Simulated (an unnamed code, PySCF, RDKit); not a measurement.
Isomers of CH10Si3. Gas-phase values, no solvent. Strings in code marks are SMILES.

Quantity: electronic energy of isomers of CH10Si3 relative to `C[SiH2][SiH2][SiH3]`, in kcal/mol. Force-field values (RDKit) are differences of steric energies, which aren't made for comparing isomers with other bonds.

Level 1: BLYP/cc-pVTZ // B3LYP-D3(BJ)/def2-TZVP (unnamed code)
Level 2: B3LYP/LANL2DZ // B3LYP-D3(BJ)/def2-TZVP (PySCF)
Level 3: MMFF94, relaxed from the DFT geometry (RDKit)
Level 4: UFF, relaxed from the DFT geometry (RDKit)

```json
[
 {"species": "`[SiH3]C[SiH2][SiH3]`", "level 1": "4.17", "level 2": "6.65", "level 3": "-16.8", "level 4": "-0.13"},
 {"species": "`C[SiH]([SiH3])[SiH3]`", "level 1": "0.57", "level 2": "0.52", "level 3": "-9.50", "level 4": "0.00"},
 {"species": "`[SiH3]C([SiH3])[SiH3]`", "level 1": "5.70", "level 2": "11.8", "level 3": "-91.1", "level 4": "-0.71"}
]
```
